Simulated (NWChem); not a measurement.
# AlNH3Cl2F; SMILES of its parts N.[F][Al]([Cl])[Cl]

```xyz
8

Al     0.2200     0.2050     0.0000
F      1.5219     1.2562     0.0000
Cl    -0.8673     0.0659     1.8113
Cl    -0.8673     0.0659    -1.8113
N      1.2362    -1.5293     0.0000
H      1.0185    -2.0857    -0.8292
H      1.0185    -2.0857     0.8292
H      2.2398    -1.3338     0.0000
```
Atoms are numbered in this order, from 1.

Results from NWChem. Pople sets run with spherical d functions. Coordinates come from a PBE0/def2-SVP optimisation. Level r2SCAN/6-31G*: energy and gradient on several grids; changes count from the extra-fine grid, which is no exact limit either.

Q: Which is the coarsest grid (fine; xfine; medium; xcoarse; coarse) from which on the energy stays within 50 μHa and each gradient component within 100 μHa/bohr of xfine?

A: fine.
| grid | size of the energy change (μHa) | largest change of a gradient component (μHa/bohr) |
|---|---|---|
| xcoarse | 3000 | 2000 |
| coarse | 500 | 300 |
| medium | 100 | 60 |
| fine | 10 | 40 |
| xfine | < 10 | < 30 |
